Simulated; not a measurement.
Polarisabilities and homonuclear dispersion coefficients (atomic units). Code: a radial shooting solver on a logarithmic mesh with Libxc functionals. Model: scalar-relativistic Kohn-Sham, LDA (Slater exchange, VWN5 correlation), spin-polarised, spherical densities, finite nucleus; open shells are filled with parallel spins first (spin-orbit coupling, left out, can overturn this in heavy ions); Fermi nuclear charge, rms radius of each element as measured or else 0.836 A^(1/3) + 0.57 fm. Response by self-consistent Sternheimer equations with the Hartree and adiabatic LDA kernel, the relativistic mass of each level held fixed and spin-orbit coupling left out. For heavy and open-shell atoms this level of theory can miss by tens of per cent. "Uncoupled" leaves out the induced potential. Quadrupole and octupole values are given only where no p, d or f shell is open.

species      configuration  alpha1 (bohr^3)  alpha1, uncoupled  alpha2 (bohr^5)  alpha3 (bohr^7)     C6     C8  recommended alpha1
Es+          [Rn] 5f11 7s1            47.01              78.83                -                -  411.1      -                   -
Te       [Kr] 4d10 5s2 5p4            40.68              64.13                -                -  447.2      -            38 +/- 4
Cl3+          [Ne] 3s2 3p2            4.300              7.199                -                -  11.59      -                   -
Co            [Ar] 3d7 4s2            49.21              89.57                -                -  405.6      -            55 +/- 4
Eu            [Xe] 4f7 6s2            168.0              316.3                -                -   2613      -          184 +/- 20
In3+             [Kr] 4d10            3.539              5.325            10.00            36.87  15.69  188.1                   -

Recommended values: Schwerdtfeger and Nagle, table of static dipole polarisabilities (2023 update), measured or computed.

Time and hardware: 6 timed runs behind this took 0.49 to 2.6 s of wall time each (median 1.4 s), on one thread (processor not recorded).
